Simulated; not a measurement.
Ionisation ladder of nobelium, from No LIX to No LXX. Each ion is in the ground configuration listed by NIST, and IE = E(next ion) - E(this ion). All-electron calculation, scalar-relativistic Kohn-Sham, PBE, spin-polarised, spherical densities, point nucleus; open shells are filled with parallel spins first (spin-orbit coupling, left out, can overturn this in heavy ions). Program: a radial shooting solver on a logarithmic mesh with Libxc functionals.

No LIX: configuration [Kr] 4d8; E (hartree) -34019.2551; IE, Delta-SCF (eV) 3833.7; -e(HOMO) (eV) 3795.6; HOMO 4d down; <r> HOMO (bohr) 0.271; IE, NIST (eV) 3790; kind theory; error (eV) +43.7
No LX: configuration [Kr] 4d7; E (hartree) -33878.3702; IE, Delta-SCF (eV) 3916.5; -e(HOMO) (eV) 3878.3; HOMO 4d down; <r> HOMO (bohr) 0.270; IE, NIST (eV) 3878; kind theory; error (eV) +38.5
No LXI: configuration [Kr] 4d6; E (hartree) -33734.4406; IE, Delta-SCF (eV) 3999.5; -e(HOMO) (eV) 3961.2; HOMO 4d down; <r> HOMO (bohr) 0.269; IE, NIST (eV) 3962; kind theory; error (eV) +37.5
No LXII: configuration [Kr] 4d5; E (hartree) -33587.4615; IE, Delta-SCF (eV) 4104.7; -e(HOMO) (eV) 4065.3; HOMO 4d up; <r> HOMO (bohr) 0.267; IE, NIST (eV) 4045; kind theory; error (eV) +59.7
No LXIII: configuration [Kr] 4d4; E (hartree) -33436.6175; IE, Delta-SCF (eV) 4190.2; -e(HOMO) (eV) 4150.6; HOMO 4d up; <r> HOMO (bohr) 0.266; IE, NIST (eV) 4234; kind theory; error (eV) -43.8
No LXIV: configuration [Kr] 4d3; E (hartree) -33282.6314; IE, Delta-SCF (eV) 4276.0; -e(HOMO) (eV) 4236.3; HOMO 4d up; <r> HOMO (bohr) 0.265; IE, NIST (eV) 4320; kind theory; error (eV) -44.0
No LXV: configuration [Kr] 4d2; E (hartree) -33125.4919; IE, Delta-SCF (eV) 4362.0; -e(HOMO) (eV) 4322.2; HOMO 4d up; <r> HOMO (bohr) 0.263; IE, NIST (eV) 4413; kind theory; error (eV) -51.0
No LXVI: configuration [Kr] 4d1; E (hartree) -32965.1905; IE, Delta-SCF (eV) 4448.2; -e(HOMO) (eV) 4408.3; HOMO 4d up; <r> HOMO (bohr) 0.262; IE, NIST (eV) 4500; kind theory; error (eV) -51.8
No LXVII: configuration [Kr]; E (hartree) -32801.7229; IE, Delta-SCF (eV) 4990.7; -e(HOMO) (eV) 4952.8; HOMO 4p; <r> HOMO (bohr) 0.264; IE, NIST (eV) 4850; kind theory; error (eV) +140.7
No LXVIII: configuration [Ar] 3d10 4s2 4p5; E (hartree) -32618.3167; IE, Delta-SCF (eV) 5075.0; -e(HOMO) (eV) 5037.4; HOMO 4p down; <r> HOMO (bohr) 0.263; IE, NIST (eV) 4930; kind theory; error (eV) +145.0
No LXIX: configuration [Ar] 3d10 4s2 4p4; E (hartree) -32431.8124; IE, Delta-SCF (eV) 5158.4; -e(HOMO) (eV) 5121.2; HOMO 4p down; <r> HOMO (bohr) 0.262; IE, NIST (eV) 5030; kind theory; error (eV) +128.4
No LXX: configuration [Ar] 3d10 4s2 4p3; E (hartree) -32242.2453; IE, Delta-SCF (eV) 5266.0; -e(HOMO) (eV) 5227.2; HOMO 4p up; <r> HOMO (bohr) 0.261; IE, NIST (eV) 5110; kind theory; error (eV) +156.0

Reference values: NIST Atomic Spectra Database (exp. = measured, semi-emp. = semi-empirical, theory = theoretical value adopted there). The ionisation energy per charge of the ion left behind rises most, in proportion, at No LXVII ([Kr]), from 67.397 to 74.489 eV. Open shells are spherical and high-spin; term and fine-structure splittings are not resolved. Spin-orbit splitting is averaged out at the scalar-relativistic level.

Cost: 13 timed runs behind this took 0.14 to 2.4 s of wall time each (median 0.16 s), on one thread (processor not recorded).
